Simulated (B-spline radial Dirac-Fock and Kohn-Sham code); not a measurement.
**X-ray form factors of mendelevium in several charge states**

These are calculated numbers from an atomic code on a B-spline grid; the model is Dirac-Fock densities.

Configurations: Md⁹²⁺ [He] 2s2 2p5; Md⁹³⁺ [He] 2s2 2p4; Md⁹⁴⁺ [He] 2s2 2p3; Md⁹⁵⁺ [He] 2s2 2p2; Md⁹⁶⁺ [He] 2s2 2p1; Md⁹⁷⁺ [He] 2s2. The first column is f₀ of Md⁹²⁺, the others are differences from it.

| s (Å⁻¹) | Md⁹²⁺ | Δ Md⁹³⁺ | Δ Md⁹⁴⁺ | Δ Md⁹⁵⁺ | Δ Md⁹⁶⁺ | Δ Md⁹⁷⁺ |
| --- | --- | --- | --- | --- | --- | --- |
| 0 | 9.000 | -1.000 | -2.000 | -3.000 | -4.000 | -5.000 |
| 0.1 | 8.999 | -1.000 | -2.000 | -2.999 | -3.999 | -4.999 |
| 0.2 | 8.994 | -0.999 | -1.998 | -2.998 | -3.997 | -4.996 |
| 0.3 | 8.988 | -0.998 | -1.996 | -2.995 | -3.993 | -4.991 |
| 0.4 | 8.978 | -0.997 | -1.994 | -2.991 | -3.988 | -4.985 |
| 0.5 | 8.965 | -0.995 | -1.990 | -2.985 | -3.981 | -4.976 |
| 0.7 | 8.932 | -0.990 | -1.981 | -2.971 | -3.962 | -4.953 |
| 0.9 | 8.889 | -0.984 | -1.968 | -2.953 | -3.938 | -4.923 |
| 1.1 | 8.835 | -0.976 | -1.953 | -2.930 | -3.907 | -4.885 |
| 1.4 | 8.734 | -0.962 | -1.924 | -2.887 | -3.851 | -4.816 |
